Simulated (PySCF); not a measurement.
Identify the compound

An unknown has the formula C6H12OSi2. Its calculated NMR data are:

1H NMR (600 MHz, computed): δ 6.86 (m, 1H), 6.23 (m, 1H), 4.75 (q, 2H), 3.98 (t, 3H), 2.41 (q, 2H), 0.35 (t, 3H).

13C{1H} NMR (computed): δ 166.0 (C), 154.9 (C), 129.7 (CH), 111.5 (CH), 14.1 (CH2), -9.2 (CH3).

[PySCF 2.14.0 with density-fitted response routines: PBE0/pcSseg-1 with gauge-including orbitals; geometry from GFN2-xTB; non-relativistic; averaged over atoms made equivalent by symmetry, fast rotation or ring inversion; single conformer; isolated molecule]

Referencing at the same level of theory: 1H (σref 31.72), 13C (σref 186.93) against TMS.

Task: Choose the structure that fits.
A. CC1=C2[SiH2]O[SiH2][C@H]2CC1
B. C=C[SiH](C=C)C(=C)O[SiH3]
C. C=C(C)[C@@]1([SiH3])C=CO[SiH2]1
D. CCC1=C[SiH2]C=C[SiH2]O1
E. C[SiH2]c1ccc(C[SiH3])o1

Result: E. 

The formula gives 3 degrees of unsaturation (1 ring in the answer). 6 carbon signals for 6 carbons: no two carbons are equivalent. Carbon types of the structure: 2 × C, 2 × CH, 1 × CH2, 1 × CH3, leaving 5 H on heteroatoms. δC 166.0, 154.9: substituted aromatic carbon next to the ring oxygen. δC 129.7, 111.5: aromatic CH. δC -9.2: methyl carbon bonded to Si; an electropositive neighbour leaves it electron-rich and shielded. δH 6.86, 6.23: hydrogen on an aromatic CH; it sits in the deshielding region of the aromatic ring current. δH 2.41: hydrogen on an sp3 CH2 bonded to Si, on an aromatic ring; benzylic-type position, deshielded by the ring.

The others: C=C(C)[C@@]1([SiH3])C=CO[SiH2]1 would give 8 signals for carbon-bound and other non-exchanging H, not 6; C=C[SiH](C=C)C(=C)O[SiH3] would give 4 carbon signals, not 6; CCC1=C[SiH2]C=C[SiH2]O1 would give 7 signals for carbon-bound and other non-exchanging H, not 6; CC1=C2[SiH2]O[SiH2][C@H]2CC1 would give 10 signals for carbon-bound and other non-exchanging H, not 6.

Shifts are as computed. Against solution values, carbons near 30 ppm lie about +3 ppm off and those near 130 ppm about +5 ppm. Of 1211 compounds with measured shifts, 218 miss one by over three times the rms of a fit or turn the order of signals round; such compounds aren't used in these exercises. No couplings were computed; multiplicities are counted from neighbouring protons, with m where these are inequivalent, close in shift, in a saturated or five-membered ring or joined by F or P, and br s for small geminal =CH2 splittings.

Time and hardware: 5 timed runs behind this (PBE0/pcSseg-1 NMR shielding; inputs of 21 atoms) took 40 s to 2.6 min of wall time each (median 95 s), on one thread of various Arm Neoverse and Intel Xeon processors. The hosts were shared with other jobs.
